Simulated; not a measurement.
Reactions of H$_{8}$OSi$_{2}$Sn (`O[SiH2][SnH2][SiH3]`).

Program: an electronic-structure code. Geometries: PBE0-D4/def2-TZVP. ΔE: electronic, gas phase. CBS: MP2 limit from def2 TZ/QZ plus the TZ coupled-cluster correction, frozen cores. This one scheme is used for every species. Functionals use def2-TZVPP. B3LYP here is the variant with VWN-RPA as its local correlation; programs differ in this. Elements past krypton have def2 core potentials. For Ge, Sn outer-core shells are correlated without core-valence functions, which leaves a few kJ/mol of doubt a bond. Scalar relativity is left out up to krypton. One conformer a species, not always the lowest.

```
                                                                                   reaction  B3LYP-D4 (kJ/mol)  CCSD/CBS(def2) (kJ/mol)  B2PLYP (kJ/mol)  ωB97X-V (kJ/mol)
             `O[SiH2][SnH2][SiH3]` + `[SiH3]C#CS` → `[SiH3][SnH2][SH]` + `O[SiH2]C#C[SiH3]`               -113                     -125             -119              -116
                `O[SiH2][SnH2][SiH3]` + `N[SiH](O)O` → `O[SiH2]N[SiH](O)O` + `[SiH3][SnH3]`                -62                      -60              -62               -65
                `O[SiH2][SnH2][SiH3]` + `C[SiH](O)O` → `C[SiH](O)O[SiH2]O` + `[SiH3][SnH3]`               -112                     -111             -114              -114
`O[SiH2][SnH2][SiH3]` + `[OH][Al]([OH])[Cl]` → `O[SiH2][SnH2][Cl]` + `[OH][Al]([OH])[SiH3]`                 76                       84               82                77
    `O[SiH2][SnH2][SiH3]` + `B[CH](C)[GeH3]` → `[CH3][SnH2][SiH2]O` + `B[CH]([SiH3])[GeH3]`                 -8                      -15              -12               -12
```

Task: Give the CCSD(T)/CBS values in the same order. (Best estimate.)

Result: Computed: -123, -59, -109, 83, -15 kJ/mol.

Largest T1 diagnostic: 0.013, for `[SiH3]C#CS`.

Wall-clock times of runs on species here (6 to 14 atoms): PBE0-D4/def2-TZVPP single point (15 runs), 1.4 to 6 s each on 2 to 4 threads, plus one NVIDIA H100 GPU for 2 of the runs; PBE0-D4/def2-TZVP vibrational analysis (9 runs), 60 s to 5.4 min each on 2 to 4 threads, plus one NVIDIA H100 GPU for one of the runs. They ran on various AMD EPYC, Arm Neoverse and Intel Xeon processors (where recorded). Some hosts and some GPUs were shared, and the program was a development build.
